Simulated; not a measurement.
Task: Method: scalar-relativistic Kohn-Sham, LB94 model potential, spin-polarised, spherical densities, finite nucleus; open shells are filled with parallel spins first (spin-orbit coupling, left out, can overturn this in heavy ions); Fermi nuclear charge, rms radius of each element as measured or else 0.836 A^(1/3) + 0.57 fm; computed with a radial shooting solver on a logarithmic mesh with Libxc functionals. Response by self-consistent Sternheimer equations with the Hartree and adiabatic LDA kernel, the relativistic mass of each level held fixed and spin-orbit coupling left out. For heavy and open-shell atoms this level of theory can miss by tens of per cent. Estimate the static dipole polarisabilities of Cm+ ([Rn] 5f7 7s2) and Mo3+ ([Kr] 4d3) and the C6 coefficients of the three pairs.

Result: alpha = 53.60 and 5.792 bohr^3; C6 = 600.2 (Cm+-Cm+), 109.4 (Cm+-Mo3+), 26.14 (Mo3+-Mo3+) hartree bohr^6.

Of two timed runs behind this, the shorter took 1 s of wall time and the longer 2.5 s, on one thread (processor not recorded).
